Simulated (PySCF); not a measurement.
## A survey of 15N NMR shifts

PySCF 2.14.0 with density-fitted response routines calculation with GFN2-xTB geometry and σ from GIAO-PBE0/pcSseg-1; non-relativistic Hamiltonian, one conformer, no solvent, fast rotation and ring inversion assumed for equivalent nuclei.

Shieldings were converted by a linear fit to measured shifts: 15N: δ = -148.07 − 0.921σ (rms 6.3 ppm, 71 shifts vs CH3NO2, solution or neat liquid). A few per cent of atoms miss by over 2 rms, more outside the fitted compound classes.

Q: Give the 15N shifts of `CC#Cc1cnsn1`, `CN(CCC#N)[SiH2]S`, `C=CCN=C1CCCC1`, `Cc1cpc(F)nc1C=O`.

A: 
```csv
compound,environment,δ (ppm)
[CH3:1][C:2]#[C:3][c:4]1[cH:5][n:6][s:7][n:8]1,N6: pyridine-type nitrogen of an azole,-23.3
[CH3:1][C:2]#[C:3][c:4]1[cH:5][n:6][s:7][n:8]1,N8: pyridine-type nitrogen of an azole,-27.0
[CH3:1][N:2]([CH2:3][CH2:4][C:5]#[N:6])[SiH2:7][SH:8],N6: nitrile nitrogen,-117.4
[CH3:1][N:2]([CH2:3][CH2:4][C:5]#[N:6])[SiH2:7][SH:8],"N2: nitrogen bonded to 2 C, Si",-376.4
C=CCN=C1CCCC1,imine nitrogen,-61.3
Cc1cpc(F)nc1C=O,pyridine-type ring nitrogen,-97.4
```

Q: Order these by 15N shift, lowest first.
A. CC(=O)/C(=C\C#N)CF
B. CC(C)(C)O[SiH2]/C=C\C#N
C. C1=CCN(C2CCC2)C1

A: C (-333.8 ppm, amine nitrogen), B (-93.2 ppm, nitrile nitrogen), A (-72.3 ppm, nitrile nitrogen).

Run times: 7 timed runs behind this (PBE0/pcSseg-1 NMR shielding; inputs of 12 to 23 atoms) took 30 to 84 s of wall time each (median 44 s), on one thread of various Arm Neoverse and Intel Xeon processors (where recorded). Some hosts were shared with other jobs, which can slow a run.
